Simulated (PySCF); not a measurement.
Species: `O=CO[C@@H]1C[C@@]12C[C@@H]2S[SiH3]`. The columns A, B, C and D hold Mulliken, IAO, Hirshfeld and ESP-fitted charges (e) of one PBE0/pcSseg-1 density (PySCF), in a shuffled order. Coordinates in Å (GFN2-xTB); the density's dipole moment is (0.00, 0.12, 1.93) D.

```
atom       x       y       z       A       B       C       D
  O1   2.577  -1.096  -0.295  -0.512  -0.449  -0.248  -0.406
  C2   2.055  -1.398   0.736  +0.581  +0.404  +0.179  +0.426
  O3   1.310  -0.623   1.508  -0.409  -0.328  -0.092  -0.427
  C4   1.120   0.716   1.079  +0.228  +0.051  +0.032  +0.108
  C5  -0.249   1.308   1.310  -0.537  -0.285  -0.086  -0.101
  C6   0.214   0.985  -0.060  +0.170  -0.029  -0.021  -0.236
  C7   0.255   1.637  -1.389  -0.463  -0.276  -0.079  -0.060
  C8  -0.288   0.238  -1.233  +0.004  -0.219  -0.047  -0.355
  S9  -2.060  -0.043  -1.413  -0.293  -0.166  -0.090  -0.202
Si10  -2.186  -1.921  -0.387  +0.306  +0.547  +0.293  +0.469
 H11   2.127  -2.394   1.205  +0.038  +0.127  +0.061  +0.107
 H12   2.009   1.322   1.215  +0.097  +0.155  +0.054  +0.131
 H13  -0.309   2.343   1.612  +0.191  +0.160  +0.057  +0.137
 H14  -0.993   0.671   1.763  +0.213  +0.164  +0.049  +0.150
 H15   1.205   1.754  -1.889  +0.169  +0.164  +0.058  +0.145
 H16  -0.454   2.430  -1.577  +0.223  +0.160  +0.052  +0.140
 H17   0.302  -0.582  -1.621  +0.145  +0.165  +0.042  +0.185
 H18  -1.276  -2.848  -1.051  -0.071  -0.120  -0.072  -0.070
 H19  -3.585  -2.281  -0.518  -0.017  -0.101  -0.065  -0.069
 H20  -1.779  -1.727   1.001  -0.061  -0.123  -0.075  -0.073
```

Task: Which column most likely holds the ESP-fitted charges?

Result: A. Σ q r misses the density's dipole by 0.06 D (A), 0.86 D (C), 1.08 D (B), 1.11 D (D). Charges fitted to the outside potential are the only set here that is tied to the molecule's multipoles.

Task: And the Hirshfeld charges?

Result: C. The mean sizes are 0.088 e (C), 0.200 e (D), 0.210 e (B), 0.236 e (A), and Hirshfeld charges are commonly the smallest of these schemes.

As computed, A = ESP-fitted, B = IAO, C = Hirshfeld, D = Mulliken. Hydrogens on carbon: ESP-fitted +0.04 to +0.22, IAO +0.13 to +0.17, Hirshfeld +0.04 to +0.06, Mulliken +0.11 to +0.18 e.

The Mulliken scheme gives each basis function's population to the atom it is centred on and halves the overlap population of two atoms between them. The IAO scheme projects the occupied orbitals on a minimal set of polarised atomic orbitals and counts the electrons in each atom's part of it.

One conformer (not necessarily the lowest) at the GFN2-xTB geometry, without solvent, vibrations or thermal averaging.

The run behind these numbers computed NMR shieldings as well. Hardware: an Arm Neoverse V1 with one thread (shared host). Cost: 95 s of wall time, 0.98 GiB resident at most.

The values belong to the conformer `[O:1]=[CH:2][O:3][C@@H:4]1[CH2:5][C@@:6]12[CH2:7][C@@H:8]2[S:9][SiH3:10]`: O1–C2–O3–C4 -1°, C2–O3–C4–C5 142°, C7–C8–S9–Si10 -160°.
